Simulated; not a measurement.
Pu33+, configuration [Kr] 4d10 4f14 5s1. Method: non-relativistic Kohn-Sham, LB94 model potential, spin-polarised, spherical densities, point nucleus; open shells are filled with parallel spins first (spin-orbit coupling, left out, can overturn this in heavy ions); relativity is left out, which matters for an element this heavy; computed with a radial shooting solver on a logarithmic mesh with Libxc functionals.

Radial electron density D(r) = 4 pi r^2 rho(r):

```
   r/bohr * D(r) (the largest magnitude, 174, reaches the edge; | marks zero)
 0.001731 |    *
 0.001967 |     *
 0.002236 |       *
 0.002562 |         *
 0.002911 |           *
 0.003309 |             *
 0.003791 |                *
 0.004309 |                   *
 0.004897 |                      *
 0.005566 |                         *
 0.006377 |                            *
 0.007247 |                               *
 0.008237 |                                  *
 0.009437 |                                    *
  0.01073 |                                     *
  0.01219 |                                      *
  0.01397 |                                     *
  0.01587 |                                    *
  0.01804 |                                   *
   0.0205 |                                   *
  0.02349 |                                   *
   0.0267 |                                     *
  0.03035 |                                         *
  0.03477 |                                              *
  0.03951 |                                                  *
  0.04491 |                                                     *
  0.05145 |                                                      *
  0.05848 |                                                    *
  0.06646 |                                                 *
  0.07554 |                                              *
  0.08654 |                                              *
  0.09836 |                                                *
   0.1118 |                                                   *
   0.1281 |                                                    *
   0.1456 |                                                  *
   0.1654 |                                            *
   0.1895 |                                     *
   0.2154 |                                  *
   0.2448 |                                  *
   0.2783 |                                     *
   0.3188 |                                    *
   0.3624 |                                *
   0.4118 |                       *
   0.4718 |              *
   0.5363 |       *
   0.6095 |   *
   0.6983 | *
   0.7936 |*
    0.902 *
    1.025 *
    1.175 *
    1.335 *
    1.517 *
```

D(r) has 4 maxima, at r = 0.0121, 0.0494, 0.125, 0.297 bohr, and minima at 0.0205, 0.0825, 0.222 bohr, inside which lie 1.91, 11.46, 31.53 electrons.

The run behind this needed 0.37 s of wall time on one thread (processor not recorded).
